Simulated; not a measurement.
Spin states of [Si(OH)4]+, started from a rough parent molecule geometry. Each multiplicity (2, 4) was relaxed separately from this start (or a copy with other small noise):

```xyz
9

O      0.7442     1.2015    -0.8518
Si     0.0123     0.0472    -0.0112
O     -1.0379     0.6926     1.0387
O     -0.6732    -0.9988    -1.0869
O      0.9933    -0.9275     0.9149
H      0.9360     1.9741    -0.4172
H     -1.4126     0.1835     1.7493
H     -1.1277    -0.6291    -1.8306
H      1.5656    -1.5433     0.4949
```

Charge 1. Energies are electronic, without zero-point terms. Only these multiplicities were tried. The multiplicity alone is fixed; the spatial state is the one that the search reached.

Give the order of the spin states from r2SCAN/def2-TZVP (unrestricted).

Doublet < quartet. The doublet lies lowest; the quartet follows 113.5 kcal/mol above it.

```
state    ΔE (kcal/mol)  <S²>  point group                                                           bonding  Hessian
-------  -------------  ----  -----------  ----------------------------------------------------------------  -------
doublet            0.0  0.76           C2  same bonds, four-coordinate with largest angles of 124° and 111°  minimum
quartet          113.5  3.77           C1  same bonds, four-coordinate with largest angles of 172° and 108°  minimum
```

- doublet: distances Si2–O1 1.583 Å, Si2–O3 1.674 Å, Si2–O4 1.674 Å, Si2–O5 1.583 Å; angles at Si2 87, 109, 109, 111, 111, 124°.
- quartet: distances Si2–O1 1.696 Å, Si2–O3 1.695 Å, Si2–O4 1.789 Å, Si2–O5 1.791 Å; angles at Si2 77, 77, 96, 100, 108, 172°.
